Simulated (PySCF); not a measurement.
Field gradients from PBE0/pcSseg-1 densities (PySCF, non-relativistic) at GFN2-xTB geometries, isolated species, one conformer each; χzz is the principal value of largest magnitude, with Q(14N) = 0.02044 b. GFN2-xTB bond lengths can be off by several hundredths of an ångström, more for odd bonds, and the gradients follow them. The basis is small and wasn't made for field gradients, so the couplings can be 20 % off.

Problem. These 14N couplings (χzz in MHz, η) are listed in rising order: (-6.794, 0.38); (-6.436, 0.03); (-6.129, 0.08); (-4.536, 0.28); (-4.351, 0.33); (-2.796, 0.58). Assign them to: N4 (C=N nitrogen) in `[CH2:1]=[CH:2]/[CH:3]=[N:4]\[NH:5][CH:6]([CH3:7])[CH3:8]`; N5 (hydrazine nitrogen) in `[CH2:1]=[CH:2][CH2:3][NH:4][NH:5][CH:6]1[CH2:7][CH2:8]1`; N5 (pyrrole-type nitrogen) in `[CH3:1][C:2]([CH3:3])([CH3:4])[n:5]1[cH:6][cH:7][c:8]([C:9]#[N:10])[n:11]1`; N2 (tertiary amine nitrogen) in `[H]/[N:6]=[CH:5]/[C:4]1([N:2]([CH3:1])[CH3:3])[CH2:7][CH2:8]1`; N6 (silicon-bound nitrogen) in `[CH3:1][CH2:2]/[C:3](=[N:4]/[SiH2:5][NH2:6])[C:7]([F:8])([F:9])[F:10]`; the silicon-bound nitrogen of `N[Si@@H]([SiH3])c1cccs1`.

Solution. -6.794 MHz, η 0.38: N5 (hydrazine nitrogen) in `[CH2:1]=[CH:2][CH2:3][NH:4][NH:5][CH:6]1[CH2:7][CH2:8]1`; -6.436 MHz, η 0.03: N2 (tertiary amine nitrogen) in `[H]/[N:6]=[CH:5]/[C:4]1([N:2]([CH3:1])[CH3:3])[CH2:7][CH2:8]1`; -6.129 MHz, η 0.08: N4 (C=N nitrogen) in `[CH2:1]=[CH:2]/[CH:3]=[N:4]\[NH:5][CH:6]([CH3:7])[CH3:8]`; -4.536 MHz, η 0.28: the silicon-bound nitrogen of `N[Si@@H]([SiH3])c1cccs1`; -4.351 MHz, η 0.33: N6 (silicon-bound nitrogen) in `[CH3:1][CH2:2]/[C:3](=[N:4]/[SiH2:5][NH2:6])[C:7]([F:8])([F:9])[F:10]`; -2.796 MHz, η 0.58: N5 (pyrrole-type nitrogen) in `[CH3:1][C:2]([CH3:3])([CH3:4])[n:5]1[cH:6][cH:7][c:8]([C:9]#[N:10])[n:11]1`.

All sites together:

```tsv
nucleus	site	Vzz (au)	η	χzz (MHz)
14N	N4 (C=N nitrogen) in [CH2:1]=[CH:2]/[CH:3]=[N:4]\[NH:5][CH:6]([CH3:7])[CH3:8]	-1.276	0.08	-6.129
14N	N5 (hydrazine nitrogen) in [CH2:1]=[CH:2][CH2:3][NH:4][NH:5][CH:6]1[CH2:7][CH2:8]1	-1.415	0.38	-6.794
14N	N5 (pyrrole-type nitrogen) in [CH3:1][C:2]([CH3:3])([CH3:4])[n:5]1[cH:6][cH:7][c:8]([C:9]#[N:10])[n:11]1	-0.582	0.58	-2.796
14N	N2 (tertiary amine nitrogen) in [H]/[N:6]=[CH:5]/[C:4]1([N:2]([CH3:1])[CH3:3])[CH2:7][CH2:8]1	-1.340	0.03	-6.436
14N	N6 (silicon-bound nitrogen) in [CH3:1][CH2:2]/[C:3](=[N:4]/[SiH2:5][NH2:6])[C:7]([F:8])([F:9])[F:10]	-0.906	0.33	-4.351
14N	the silicon-bound nitrogen of N[Si@@H]([SiH3])c1cccs1	-0.944	0.28	-4.536
```

Run times: 6 timed runs behind this (PBE0/pcSseg-1 NMR shielding; inputs of 17 to 22 atoms) took 30 s to 2.5 min of wall time each (median 34 s), on one thread of various Arm Neoverse processors (where recorded). Some hosts were shared with other jobs.
